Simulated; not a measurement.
Reaction (redistribution): `[NH2][Zn][B](F)Cl` + `SC[TeH]` → `[NH2][Zn][CH2][TeH]` + `FB(S)Cl`

Calculated with an electronic-structure code (gas phase, PBE0-D4/def2-TZVP geometries, no zero-point term in ΔE). CBS: MP2 limit from def2 TZ/QZ plus the TZ coupled-cluster correction, frozen cores. DFT in def2-TZVPP. HSE06 is defined as in plane-wave codes. def2 core potentials past Kr. For Te outer-core shells are correlated without core-valence functions, which leaves a few kJ/mol of doubt a bond. Scalar relativity is left out up to krypton. One conformer a species, not always the lowest.

| level | ΔE (kcal/mol) | difference from CCSD(T)/CBS |
| --- | --- | --- |
| HSE06-D4 | -28.3 | 0.6 |
| B2PLYP | -28.7 | 0.2 |
| PBE | -26.7 | 2.2 |
| BLYP | -25.7 | 3.2 |
| r2SCAN0 | -29.8 | -0.9 |
| CAM-B3LYP | -27.8 | 1.1 |
| MP2/def2-TZVPP | -31.3 | -2.4 |
| CCSD(T)/def2-TZVPP | -29.7 | -0.8 |
| SCS-MP2/def2-QZVPP | -29.5 | -0.6 |
| CCSD/CBS(def2) | -28.8 | 0.1 |
| CCSD(T)/CBS | -28.9 | 0 |

Largest T1 diagnostic among the species: 0.015.

From PBE to PBE0 (25 % exact exchange), in def2-TZVPP and without D4, ΔE moves by −1.5 kcal/mol. In def2-TZVPP, CCSD(T) changes the Hartree–Fock value by −0.9 kcal/mol (the triples alone add −0.1 kcal/mol) and MP2 by −2.6 kcal/mol.

CCSD(T)/CBS has its own doubt, a few kJ/mol and more with outer-core shells, so smaller differences from it don't rank the levels.

Wall times of runs on species here (5 to 9 atoms): HSE06-D4/def2-TZVPP single point, 1.8 s on 2 threads; PBE0-D4/def2-TZVP vibrational analysis (4 runs), 40 s to 2 min each on 2 to 4 threads. They ran on Arm Neoverse V1 or Arm Neoverse V2 (where recorded). Some hosts were shared, so the times are rough. The program was a development build.
